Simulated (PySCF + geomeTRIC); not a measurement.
Species: [Cd(F)2] (charge 0, multiplicity 1).

Give a relaxed geometry from TPSS-D3(BJ)/def2-SVP run with PySCF + geomeTRIC.

The relaxation ends at a linear F–Cd–F molecule with two equal bonds.
Cartesian coordinates (Å) in one orientation:
```xyz
3

Cd     0.000     0.000     0.000
F     -1.137    -0.211    -1.542
F      1.137     0.211     1.542
```
